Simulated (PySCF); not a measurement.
trans-PdMe(PF3)2(CN) ([CH3][Pd]([C]#N)(<-[P](F)(F)F)<-[P](F)(F)F, C2H3F6NP2Pd): shieldings with and without spin–orbit coupling

Geometry:
```
atom   x (Å)   y (Å)   z (Å)
 Pd1  -0.353  -0.009   0.002
  C2   1.745   0.007  -0.122
  H3   2.003   0.106  -1.188
  H4   2.206  -0.911   0.267
  H5   2.187   0.848   0.429
  P6  -0.299   2.215   0.140
  F7   0.821   2.997  -0.644
  F8  -0.077   2.814   1.576
  F9  -1.542   3.053  -0.316
 C10  -2.369  -0.025   0.110
 N11  -3.530  -0.037   0.178
 P12  -0.248  -2.227  -0.089
 F13   0.833  -2.896  -1.019
 F14  -1.499  -3.053  -0.541
 F15   0.088  -2.959   1.262
```

Method: GIAO shieldings at PBE0/pcSseg-1 (x2c-TZVPall-2c with s functions decontracted on Pd, pcSseg-1 with s functions decontracted on P), isolated molecule, finite nuclei, structure from PBE0-D3(BJ)/def2-SVP; PySCF 2.14 with density-fitted X2C routines.

Equivalent atoms are averaged.

Isotropic shieldings, scalar-relativistic X2C:
| atoms | σ (ppm) |
| --- | --- |
| Pd1 | 1035 |
| P6/P12 | 163.2 |
| F7/F8/F9/F13/F14/F15 | 197.1 |
| N11 | -114.5 |
| C2 | 191.1 |
| C10 | 57.8 |
| H3/H4/H5 | 31.20 |

(1) What does spin–orbit coupling add to each value?

(2) How much does spin–orbit coupling lower the total energy, and what happens to the HOMO–LUMO gap?

## Answers

(1) 
```csv
atoms,place against the nearest atom past Zn,spin change,"σ, full (ppm)"
Pd1,itself,+675,1710
P6/P12,bonded,+39.3,202.5
F7/F8/F9/F13/F14/F15,2 bonds away,+3.1,200.2
N11,2 bonds away,+0.5,-114.0
C2,bonded,+9.9,200.9
C10,bonded,+5.2,63.1
H3/H4/H5,2 bonds away,-0.04,31.15
```

Spin change: spin–orbit X2C less spin-free X2C; at a heavy nucleus it also holds the spin-dependent field terms, which shield all compounds of the element alike (a few ppm at F already). Among H and C the largest spin change is at C2 (bonded): shielded by 9.9 ppm, so its chemical shift falls against a spin-free estimate.

(2) With screened-nuclear spin–orbit coupling the energy falls by 13.0 eV, nearly all of it in the cores of the heavy atoms; the gap goes from 5.97 to 5.96 eV.

Time and hardware: of two timed runs behind this (inputs of 15 atoms), the shorter took 4.7 min of wall time and the longer 19 min, on one thread of Arm Neoverse V2. The hosts were shared with other jobs.
